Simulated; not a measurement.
Program: an electronic-structure code.

Input:

```yaml
crystal:
  periodic: [false, false, false]
  atoms:
    - { symbol: Ta, position_ang: [-0.062426, -0.145058, 0.04216] }
    - { symbol: F, position_ang: [1.813767, -0.509805, 0.204424] }
    - { symbol: O, position_ang: [-0.286394, -0.549376, 1.877302] }
    - { symbol: H, position_ang: [-0.239463, -0.487612, 2.841358] }
    - { symbol: F, position_ang: [0.41415, 0.666623, -1.613988] }
    - { symbol: F, position_ang: [-1.456529, 1.135051, 0.132447] }
    - { symbol: F, position_ang: [-0.830283, -1.686708, -0.678608] }
    - { symbol: Cl, position_ang: [1.313767, 2.287219, 1.049209] }
    - { symbol: H, position_ang: [2.400212, 1.601365, 0.816497] }
basis:
  gaussian: { orbitals: def2-SVP }
hamiltonian:
  xc: pbe
  dispersion: d4
neb:
  order_check: false
  images: 5
  f_tol: 0.05
  max_iterations: 8
  max_displacement: 0.5
  optimiser: lbfgs
  final_atoms:
    - { symbol: Ta, position_ang: [-0.47515787, 0.1614523, -0.21625178] }
    - { symbol: F, position_ang: [2.26812696, 0.30528501, 2.34400508] }
    - { symbol: O, position_ang: [0.30681465, -0.80803968, 1.15364655] }
    - { symbol: H, position_ang: [1.08653704, -0.57235183, 1.75244947] }
    - { symbol: F, position_ang: [0.31060883, 0.01614765, -1.918319] }
    - { symbol: F, position_ang: [-1.86315316, 1.33498593, 0.26405001] }
    - { symbol: F, position_ang: [-1.73932465, -1.16156553, -0.67551989] }
    - { symbol: Cl, position_ang: [1.07941857, 1.99238931, 0.21799809] }
  initial_path: idpp
```

Command:

```bash
$ dft run input.yaml --threads 4 --pin off --max-ram 5120MiB --backend cpu --events-out ev --progress --plain --runs-dir out
```

Problem. What happens when this is run?

Solution. The input was rejected before any iteration.

```
Error: invalid value for `neb.final_atoms`: lists 8 atoms but crystal.atoms has 9 — the final endpoint must contain the same atoms in the same order
```

Cost: the PBE-D4/def2-SVP path search behind this (9 atoms in its input) lasted 0.02 s of wall time on 4 threads of Intel Xeon Platinum 8488C (Sapphire Rapids). The host was shared, so the time is rough. The program was a development build.
